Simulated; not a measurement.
Ionisation ladder of erbium, from Er XLV to Er LXVI. Each ion is in the ground configuration listed by NIST, and IE = E(next ion) - E(this ion). Method: Dirac Kohn-Sham, BLYP, spin-unpolarised, spherical densities, finite nucleus; open shells fill j = l - 1/2 first; Fermi nuclear charge, rms radius 5.2516 fm; computed with a radial shooting solver on a logarithmic mesh with Libxc functionals.

| species | configuration | E (hartree) | IE, Delta-SCF (eV) | -e(HOMO) (eV) | HOMO | <r> HOMO (bohr) | IE, NIST (eV) | kind | error (eV) |
|---|---|---|---|---|---|---|---|---|---|
| Er XLV | [Ar] 3d6 | -11593.3817 | 3623.6 | 3563.9 | 3d5/2 | 0.192 | 3624 | theory | -0.4 |
| Er XLVI | [Ar] 3d5 | -11460.2180 | 3743.8 | 3683.5 | 3d5/2 | 0.190 | 3742 | theory | +1.8 |
| Er XLVII | [Ar] 3d4 | -11322.6349 | 3917.7 | 3855.6 | 3d3/2 | 0.185 | 3916 | theory | +1.7 |
| Er XLVIII | [Ar] 3d3 | -11178.6625 | 4042.9 | 3980.1 | 3d3/2 | 0.184 | 4038 | theory | +4.9 |
| Er XLIX | [Ar] 3d2 | -11030.0889 | 4169.5 | 4106.0 | 3d3/2 | 0.182 | 4170 | theory | -0.5 |
| Er L | [Ar] 3d1 | -10876.8638 | 4297.4 | 4233.2 | 3d3/2 | 0.181 | 4294 | theory | +3.4 |
| Er LI | [Ar] | -10718.9382 | 4647.3 | 4591.6 | 3p3/2 | 0.208 | 4639 | theory | +8.3 |
| Er LII | [Ne] 3s2 3p5 | -10548.1549 | 4758.9 | 4703.0 | 3p3/2 | 0.207 | 4748 | theory | +10.9 |
| Er LIII | [Ne] 3s2 3p4 | -10373.2701 | 4871.0 | 4814.8 | 3p3/2 | 0.206 | 4866 | theory | +5.0 |
| Er LIV | [Ne] 3s2 3p3 | -10194.2658 | 4983.4 | 4927.1 | 3p3/2 | 0.205 | 4978 | theory | +5.4 |
| Er LV | [Ne] 3s2 3p2 | -10011.1282 | 5346.7 | 5287.2 | 3p1/2 | 0.193 | 5329 | theory | +17.7 |
| Er LVI | [Ne] 3s2 3p1 | -9814.6412 | 5465.7 | 5406.2 | 3p1/2 | 0.192 | 5455 | theory | +10.7 |
| Er LVII | [Ne] 3s2 | -9613.7813 | 5718.0 | 5663.2 | 3s1/2 | 0.203 | 5695 | theory | +23.0 |
| Er LVIII | [Ne] 3s1 | -9403.6477 | 5825.7 | 5772.4 | 3s1/2 | 0.203 | 5815 | theory | +10.7 |
| Er LIX | [Ne] | -9189.5557 | 12944.1 | 12792.3 | 2p3/2 | 0.0770 | 12918 | theory | +26.1 |
| Er LX | [He] 2s2 2p5 | -8713.8675 | 13249.0 | 13096.3 | 2p3/2 | 0.0765 | 13217 | theory | +32.0 |
| Er LXI | [He] 2s2 2p4 | -8226.9740 | 13555.7 | 13402.1 | 2p3/2 | 0.0760 | 13548 | theory | +7.7 |
| Er LXII | [He] 2s2 2p3 | -7728.8118 | 13863.6 | 13709.5 | 2p3/2 | 0.0755 | 13855 | theory | +8.6 |
| Er LXIII | [He] 2s2 2p2 | -7219.3326 | 15196.9 | 15027.1 | 2p1/2 | 0.0684 | 15146 | theory | +50.9 |
| Er LXIV | [He] 2s2 2p1 | -6660.8551 | 15536.3 | 15366.8 | 2p1/2 | 0.0679 | 15511 | theory | +25.3 |
| Er LXV | [He] 2s2 | -6089.9072 | 16028.4 | 15892.7 | 2s1/2 | 0.0819 | 15971 | theory | +57.4 |
| Er LXVI | [He] 2s1 | -5500.8754 | 16288.6 | 16162.4 | 2s1/2 | 0.0816 | 16274.6 | theory | +14.1 |

Reference values: NIST Atomic Spectra Database (exp. = measured, semi-emp. = semi-empirical, theory = theoretical value adopted there). The ionisation energy per charge of the ion left behind rises most, in proportion, at Er LIX ([Ne]), from 100.44 to 219.39 eV. Spin polarisation and multiplet splitting are left out, so open shells lie too high by an amount that depends on their filling.

Beside tabulated values, note that spin-unpolarised runs miss the spin-polarisation part of the exchange energy of open shells.

Run times: 23 timed runs behind this took 0.02 to 0.06 s of wall time each (median 0.05 s), on one thread (processor not recorded).
